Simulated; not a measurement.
One start relaxed at several levels (unnamed code in def2-TZVP with def2 ECPs; the program runs unrestricted): SbI3, multiplicity 3.

```xyz
4

Sb    -0.0003     0.0164     0.9600
I     -1.8801    -1.5053    -0.3197
I     -0.3501     2.3677    -0.3111
I      2.2304    -0.8788    -0.3292
```
Charge 0, spin multiplicity 3.

Bonds are judged by distance (1.2 times the sum of covalent radii, 1.32 for bridging hydrogen, 1.5 where pieces are held stiffly; atoms across a flat four-ring of two O, N, S or halogen bridges, and doubly bridged s-block atoms, are not joined).

The multiplicity alone is fixed; the levels may sit in different spatial states.

```
level          first stationary point  lowering from it (kcal/mol)              final structure  point group  I–Sb bonds (Å)  lowest mode (cm⁻¹)  rough cost (core-s, shared machine)
------------  -----------------------  ---------------------------  ---------------------------  -----------  --------------  ------------------  -----------------------------------
PBE                           minimum                          0.0  same bonds, trigonal planar          D3h  2.788 to 2.789                  24                                  300
r2SCAN                        minimum                          0.0  same bonds, trigonal planar          D3h  2.767 to 2.769                  23                                  600
B3LYP (VWN5)  not tested (no Hessian)                          0.0  same bonds, trigonal planar          D3h  2.803 to 2.804                   -                                  800
PBE0                          minimum                          0.0  same bonds, trigonal planar          D3h           2.759                  21                                  800
```

Spin–orbit coupling is left out, which matters for heavy atoms.
PBE: At this level the state lies 37.3 kcal/mol above the end found at multiplicity 1.
PBE: At the end point <S²> = 2.00.
r2SCAN: At this level the state lies 36.7 kcal/mol above the end found at multiplicity 1.
r2SCAN, B3LYP (VWN5), PBE0: At the end point <S²> = 2.01.
B3LYP (VWN5): At this level the state lies 37.2 kcal/mol above the end found at multiplicity 1.
PBE0: At this level the state lies 38.3 kcal/mol above the end found at multiplicity 1.
